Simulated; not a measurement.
Reactions of `BCBCl`.

Computed with an electronic-structure code on PBE0-D4/def2-TZVP structures; ΔE is electronic, products minus reactants. CCSD(T)/CBS is the MP2 limit (def2-TZVPP, def2-QZVPP) plus CCSD(T) − MP2 in def2-TZVPP, frozen cores. This one scheme is used for every species. def2 core potentials past Kr. For Ge, I, Sn outer-core shells are correlated without core-valence functions, which leaves a few kJ/mol of doubt a bond. Scalar relativity is left out up to krypton. One conformer a species, not always the lowest.

Question: Order these by ΔE at CCSD(T)/CBS, lowest first. (An estimate is asked.)
A. `BCBCl` + `F[SiH2]N[SiH3]` → `BN([SiH3])[SiH2]F` + `CBCl`
B. `BCBCl` + `F[C]1=[CH][GeH2]1` → `BCBF` + `Cl[C]1=[CH][GeH2]1`
C. `BCBCl` + `CCI` → `BCCI` + `CBCl`
D. `BCBCl` + H₂O → `BCBO` + HCl
E. `BCBCl` + H₂S → `BCBS` + HCl
F. `BCBCl` + `[CH3][GeH2][O]C=O` → `B[O][GeH2][CH3]` + `O=CCBCl`
G. `BCBCl` + H₂ → `BCB` + HCl
H. `BCBCl` + `FC[SiH2][SnH3]` → `B[SiH2]CF` + `ClB[CH2][SnH3]`

Answer: A (-104.1 kJ/mol), B (-82.2 kJ/mol), F (-66.2 kJ/mol), D (-38.7 kJ/mol), E (+4.1 kJ/mol), C (+15.5 kJ/mol), H (+58.3 kJ/mol), G (+83.3 kJ/mol).

Largest T1 diagnostic: 0.014, for `O=CCBCl`.

Wall times of runs on species here: PBE0-D4/def2-TZVP vibrational analysis (17 runs), 0.15 s to 5.5 min each. They ran on 2 to 4 threads of various AMD EPYC, Arm Neoverse and Intel Xeon processors (where recorded), plus one NVIDIA H100 GPU for one of the runs. Some shared hosts and GPUs; development build.
